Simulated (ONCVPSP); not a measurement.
# Pseudopotential generation for Po: ONCV, PBE, scalar-relativistic.

- Element: Po
- Generator: ONCVPSP 4.0.1
- Type: optimised norm-conserving Vanderbilt (ONCV)
- Functional: PBE
- Relativity: scalar-relativistic
- Frozen core: [Xe] 4f14
- Valence charge: 16
- Reference configuration: 5d10 6s1.5 6p4.5
- Partial waves: 6s: rc 1.75 bohr, ncon 5, nbas 8, qcut 4.1 1/bohr, 1 projector; 6p: rc 2.10 bohr, ncon 4, nbas 8, qcut 3.2 1/bohr, 1 projector; 5d: rc 1.70 bohr, ncon 3, nbas 7, qcut 7.7 1/bohr, 1 projector; f scattering state at 0.43 Ha: rc 2.00 bohr, ncon 4, nbas 7, qcut 5.4 1/bohr, 2 projectors, debl 3.7 Ha
- Local potential: polynomial inside 1.55 bohr (lpopt 4, dvloc0 0 Ha)
- Core correction: Teter function, fcfact 3.75, rcfact 1.65

- Cutoffs needed: 46 Ha and 56 Ha (the cutoffs (Ha) at which the residual kinetic energy of the hardest occupied pseudo-wave falls to 1 and 0.1 mHa per electron)
- Ghost test: ghosts flagged at negative energy: s at -26.0 eV; GHOST(+) flagged for p at 20.6 eV; a true bound ghost makes a file unfit for plane-wave use
- Largest excitation error: -13 meV (all-electron minus pseudo) for 5d10 6s2 6p2, out of 4 test configurations
- rms error of d²Exc/dni dnj: 3.92 mHa without and 1.00 mHa with the model core

The ONCVPSP run behind this needed 7 s of wall time on one thread (processor not recorded).
